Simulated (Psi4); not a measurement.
HNaO (SMILES [OH][Na]), singlet, geometry from GFN2-xTB (such geometries of metal compounds can be far from the true shape).

Here is a job for Psi4.
```
memory 2 GB

molecule mol {
0 1
  Na   -0.607087   -0.345670   -0.499162
  O     0.685963    0.344731    0.564711
  H     1.190254    1.044526    0.973099
}

set basis 6-31+g*
set reference rks

energy('b3lyp')
print_variables()
```

Q: What does this run give for the total energy, nuclear repulsion energy?

A: 
The total energy is -238.124692 Ha. The nuclear repulsion energy comes out as 32.2967 Eh.
